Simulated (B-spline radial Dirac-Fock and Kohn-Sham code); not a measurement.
Magnetic form factor of the 3d shell of Bh⁸³⁺

System: the Bh⁸³⁺ ion, [Ar] 3d6 (predicted ground configuration).

These are calculated numbers from a radial atomic solver; the model is Dirac-Fock densities. ⟨j_K⟩ is the integral of the 3d radial density with the spherical Bessel function j_K(4πsr), s = sin θ/λ.

```
s (Å⁻¹)    ⟨j0⟩    ⟨j2⟩    ⟨j4⟩
      0  1.0000  0.0000  0.0000
   0.05  0.9997  0.0001  0.0000
    0.1  0.9990  0.0004  0.0000
   0.15  0.9977  0.0009  0.0000
    0.2  0.9960  0.0016  0.0000
   0.25  0.9938  0.0025  0.0000
    0.3  0.9910  0.0036  0.0000
   0.35  0.9878  0.0049  0.0000
    0.4  0.9841  0.0063  0.0000
   0.45  0.9799  0.0080  0.0000
    0.5  0.9752  0.0098  0.0000
    0.6  0.9646  0.0141  0.0001
    0.7  0.9521  0.0190  0.0001
    0.8  0.9379  0.0245  0.0003
    0.9  0.9220  0.0306  0.0004
      1  0.9046  0.0373  0.0006
    1.1  0.8858  0.0445  0.0009
    1.2  0.8656  0.0521  0.0012
    1.4  0.8216  0.0684  0.0022
    1.6  0.7737  0.0856  0.0035
```

Radial moments of the shell: ⟨r²⟩ = 0.01360, ⟨r⁴⟩ = 0.0003108, ⟨r⁶⟩ = 1.070e-05 in powers of bohr.
